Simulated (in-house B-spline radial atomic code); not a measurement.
Values are calculated unless marked as measured or tabulated.
# What the choice of pseudopotential does to G0W0 on PBE0: Fr⁺

All numbers come from an all-electron radial atomic-structure program (B-spline basis), non-relativistic (model numbers for so heavy an element), configuration [Xe] 4f14 5d10 6s2 6p6, open shells at high spin. Semilocal Troullier-Martins pseudo-atoms, one channel per l, are made with PBE or LDA for several valence sets and radii, with or without a model core, and set against the all-electron atom. One channel fits only the lowest state of its l, so a second state of that l is approximate. All electrons give 6p: PBE0 -18.682 eV, G0W0 -22.030 eV. Potentials are made in the ion's own configuration unless the neutral atom is named, and a smooth local potential serves every l without a channel. Potentials that miss their own reference levels by more than 6 millihartree, or need radii over 3.5 bohr, are left out. Columns give pseudo minus all-electron, in eV; a dash marks a level in the core or of low weight.

```csv
valence,made with,radii (bohr),model core (bohr),6p PBE0,6p G0W0
6p,"PBE, neutral atom",s 3.40 p 1.80 d 2.92,none,+0.43,+0.92
6p,"PBE, neutral atom",s 3.40 p 2.30 d 3.40,none,+0.43,+0.93
6p,"PBE, neutral atom",s 3.40 p 2.60 d 3.40,1.61,+0.65,+1.19
6s 6p,"PBE, neutral atom",s 1.78 p 2.00 d 3.24,none,+0.03,+0.18
6s 6p,"PBE, neutral atom",s 2.31 p 2.60 d 3.40,none,0.00,+0.16
6s 6p,"PBE, neutral atom",s 1.60 p 1.80 d 2.92,1.49,+0.03,+0.18
6s 6p,"LDA, neutral atom",s 1.77 p 2.00 d 3.31,1.49,+0.07,+0.24
6s 6p,"LDA, neutral atom",s 2.04 p 2.30 d 3.40,1.49,+0.07,+0.25
5d 6s 6p,"PBE, neutral atom",s 1.60 p 1.80 d 0.81,none,-0.20,-0.54
5d 6s 6p,"PBE, neutral atom",s 1.78 p 2.00 d 0.90,none,-0.17,-0.55
5d 6s 6p,"LDA, neutral atom",s 2.04 p 2.30 d 1.04,none,-0.21,-0.62
5d 6s 6p,"LDA, neutral atom",s 2.31 p 2.60 d 1.18,none,-0.25,-0.70
5d 6s 6p,"LDA, neutral atom",s 1.77 p 2.00 d 0.90,0.77,-0.18,-0.56
5d 6s 6p,"PBE, neutral atom",s 2.31 p 2.60 d 1.18,0.77,-0.23,-0.67
```

Problem. How does the G0W0 shift of 6p, which all sets hold, depend on the valence set?

Solution. Mean size: 6s 6p: 0.20 eV; 5d 6s 6p: 0.61 eV; 6p: 1.01 eV. A larger valence set can do worse when it takes only part of a shell, whose exchange with the frozen rest is then left to the functional. The means mix radii and the functional used in making the potentials.

Timing: 13 timed runs behind this took 15 to 40 s of wall time each (median 19 s), on one thread of various Arm Neoverse and Intel Xeon processors. The hosts were shared with other jobs, which can slow a run.
